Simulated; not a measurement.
The numbers below are computed, except where a source is named.
Pd I, configuration [Ar] 3d10 4s1 4p6 4d10 5s1 (not the ground configuration).

Level of theory: scalar-relativistic Kohn-Sham, BLYP, spin-unpolarised, spherical densities, point nucleus (a radial shooting solver on a logarithmic mesh with Libxc functionals).

Energy parts (hartree):
| part | energy |
|---|---|
| total | -5043.38015 |
| kinetic | 5231.38257 |
| electron-nucleus | -12178.09064 |
| Hartree | 2047.45731 |
| exchange-correlation | -144.12939 |

Orbitals (lengths in bohr, moments of r in powers of bohr):
orbital,occ.,eigenvalue (hartree),<r^4>
1s,2,-888.5417,4.881e-06
2s,2,-129.9362,0.0008747
2p,6,-116.5341,0.0006266
3s,2,-23.61610,0.04161
3p,6,-19.21111,0.04472
3d,10,-12.20975,0.04377
4s,1,-3.31714,1.514
4p,6,-2.04949,2.377
4d,10,-0.27082,16.16
5s,1,-0.16131,255.3

The highest occupied level is 5s at -4.389 eV. The density falls to 0.001 e/bohr^3 at r = 4.31 bohr. Summed over all electrons, <r^2> = 49.92 bohr^2, which gives a Langevin (diamagnetic) susceptibility term of -39.5 x 10^-6 cm^3/mol.

Time and hardware: the run behind this needed 0.11 s on one thread of Arm Neoverse V2. The host was shared with other jobs, which can slow a run.
